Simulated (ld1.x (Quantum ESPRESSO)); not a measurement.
## radium (Ra): TM pseudisation with PBE, scalar-relativistic reference atom.

Input for ld1.x (Quantum ESPRESSO) 7.5:

```
&input
   title='Ra', zed=88., rel=1, dft='PBE', iswitch=3,
   config='[Rn] 6d0 7s1 7p1',
   nld=3, rlderiv=4.55, eminld=-2.0, emaxld=5.0, deld=0.02
 /
 &inputp
   pseudotype=2, tm=.true., lloc=2,
   nlcc=.true., new_core_ps=.true.,
   file_pseudopw='Ra.UPF', file_wfcaegen='ae.wfc', file_wfcncgen='nc.wfc', file_beta='beta', file_chi='chi'
 /
3
7S  1  0   1.00   0.00  3.00  3.00  0.0
7P  2  1   1.00   0.00  4.20  4.20  0.0
6D  3  2   0.00   0.00  4.20  4.20  0.0
 &test
   configts(1)='6d0 7s1 7p1'
 /
```

Command:

```bash
ld1.x < Ra.in > Ra.out
```

Output (shortened: banner, matrices, multipoles, cross overlaps and the repeated all-electron block are left out):

```
Program LD1 v.7.5
     --------------------------- All-electron run ----------------------------

     Ra
     scalar relativistic calculation

     atomic number is 88.00
     dft =PBE   lsd =0 sic =0 latt =0  beta=0.20 tr2=1.0E-14
     Exchange-correlation= PBE
                           (   1   4   3   4   0   0   0)
     mesh =1287 r(mesh) =  99.25211 a.u. xmin = -7.00 dx = 0.01250
     1 Ry =  13.60569312 eV, c = 137.03599908

     n l     nl                  e(Ry)          e(Ha)          e(eV)
     1 0     1S 1( 2.00)     -7661.9038     -3830.9519   -104245.5113
     2 0     2S 1( 2.00)     -1408.1486      -704.0743    -19158.8371
     2 1     2P 1( 6.00)     -1185.8749      -592.9375    -16134.6505
     3 0     3S 1( 2.00)      -349.3746      -174.6873     -4753.4836
     3 1     3P 1( 6.00)      -286.9633      -143.4817     -3904.3352
     4 0     4S 1( 2.00)       -85.7959       -42.8980     -1167.3132
     4 1     4P 1( 6.00)       -65.3857       -32.6929      -889.6181
     3 2     3D 1(10.00)      -229.2522      -114.6261     -3119.1348
     5 0     5S 1( 2.00)       -17.9234        -8.9617      -243.8603
     5 1     5P 1( 6.00)       -11.8350        -5.9175      -161.0240
     4 2     4D 1(10.00)       -43.6375       -21.8187      -593.7184
     6 0     6S 1( 2.00)        -2.6721        -1.3360       -36.3555
     5 2     5D 1(10.00)        -5.1891        -2.5946       -70.6015
     4 3     4F 1(14.00)       -20.1323       -10.0662      -273.9144
     6 1     6P 1( 6.00)        -1.3171        -0.6586       -17.9201
     6 2     6D 1( 0.00)        -0.1618        -0.0809        -2.2014
     7 0     7S 1( 1.00)        -0.2954        -0.1477        -4.0195
     7 1     7P 1( 1.00)        -0.1185        -0.0593        -1.6127

     final scf error:  7.6E-15 reached in  35 iterations

     Etot =  -49948.457627 Ry,  -24974.228813 Ha, -679583.386436 eV

     Ekin =   57794.458865 Ry,   28897.229433 Ha,  786333.671531 eV
     Encl = -125665.702999 Ry,  -62832.851499 Ha,-1709768.991089 eV
     Eh   =   18795.234726 Ry,    9397.617363 Ha,  255722.195857 eV
     Exc  =    -872.448219 Ry,    -436.224110 Ha,  -11870.262735 eV

     normalization and overlap integrals

     s(1S/1S) =  1.000000  <r> =   0.0145  <r2> =    0.0003  r(max) =   0.0087
     s(2S/2S) =  1.000000  <r> =   0.0612  <r2> =    0.0044  r(max) =   0.0516
     s(2P/2P) =  1.000000  <r> =   0.0564  <r2> =    0.0039  r(max) =   0.0438
     s(3S/3S) =  1.000000  <r> =   0.1578  <r2> =    0.0285  r(max) =   0.1455
     s(3P/3P) =  1.000000  <r> =   0.1611  <r2> =    0.0301  r(max) =   0.1474
     s(4S/4S) =  1.000000  <r> =   0.3438  <r2> =    0.1333  r(max) =   0.3239
     s(4P/4P) =  1.000000  <r> =   0.3687  <r2> =    0.1543  r(max) =   0.3448
     s(3D/3D) =  1.000000  <r> =   0.1463  <r2> =    0.0250  r(max) =   0.1207
     s(5S/5S) =  1.000000  <r> =   0.7314  <r2> =    0.5980  r(max) =   0.6857
     s(5P/5P) =  1.000000  <r> =   0.8255  <r2> =    0.7652  r(max) =   0.7673
     s(4D/4D) =  1.000000  <r> =   0.3842  <r2> =    0.1700  r(max) =   0.3491
     s(6S/6S) =  1.000000  <r> =   1.6727  <r2> =    3.1289  r(max) =   1.5260
     s(5D/5D) =  1.000000  <r> =   0.9957  <r2> =    1.1295  r(max) =   0.8804
     s(4F/4F) =  1.000000  <r> =   0.3877  <r2> =    0.1772  r(max) =   0.3081
     s(6P/6P) =  1.000000  <r> =   2.0850  <r2> =    4.9025  r(max) =   1.8407
     s(6D/6D) =  1.000000  <r> =   4.0066  <r2> =   19.3086  r(max) =   2.8868
     s(7S/7S) =  1.000000  <r> =   4.6436  <r2> =   24.3361  r(max) =   3.9955
     s(7P/7P) =  1.000000  <r> =   6.5774  <r2> =   48.8976  r(max) =   5.6699

     ------------------------ End of All-electron run ------------------------

     --------------------- Generating NC pseudopotential ---------------------

      Generating local pot.: lloc=2, matching radius rcloc =   4.2000

      Computing core charge for nlcc:

       r > 3.44 : true rho core
      Core charge pseudized with two Bessel functions
      Integrated core pseudo-charge :   7.09

      Wfc   7S  rcut= 2.997  Using Troullier-Martins method

      Wfc   7P  rcut= 4.148  Using Troullier-Martins method

     ------------------- End of pseudopotential generation -------------------

     Computing logarithmic derivative in   4.55594
     Computing logarithmic derivative in   4.55594
     Computing the partial wave expansion
     R is outside the sphere for l=    0 j= 0.00
     R is outside the sphere for l=    1 j= 0.00
       no projector for channel:   2

     ---------------------- Testing the pseudopotential ----------------------

     Ra
     scalar relativistic calculation

     atomic number is 88.00   valence charge is  2.00
     dft =PBE   lsd =0 sic =0 latt =0  beta=0.20 tr2=1.0E-14
     mesh =1287 r(mesh) =  99.25211 xmin = -7.00 dx = 0.01250

     n l     nl             e AE (Ry)        e PS (Ry)    De AE-PS (Ry)
     3 2     6D   1( 0.00)       -0.16180       -0.16180        0.00000
     1 0     7S   1( 1.00)       -0.29543       -0.29543       -0.00000
     2 1     7P   1( 1.00)       -0.11853       -0.11853       -0.00000

     eps = 5.0E-17  iter =  4

     Etot =  -49948.457627 Ry,  -24974.228813 Ha, -679583.386436 eV
     Etotps =    -6.097519 Ry,      -3.048760 Ha,     -82.960976 eV

     Ekin =       0.306823 Ry,       0.153411 Ha,       4.174538 eV
     Encl =      -1.696311 Ry,      -0.848155 Ha,     -23.079481 eV
     Ehrt =       0.643637 Ry,       0.321818 Ha,       8.757122 eV
     Ecxc =      -5.631019 Ry,      -2.815509 Ha,     -76.613915 eV
     (Ecc =      -5.119561 Ry,      -2.559781 Ha,     -69.655177 eV)
     Epseu=       0.279351 Ry,       0.139675 Ha,       3.800760 eV

     ---------------------- End of pseudopotential test ----------------------
```

Note: ghost state, extra bound levels that the all-electron valence spectrum of the same l lacks: s at -5.9 eV. A true bound ghost makes a file unfit for plane-wave use.

Generation and configuration tests took about 2.4 s on one core of a shared server CPU.
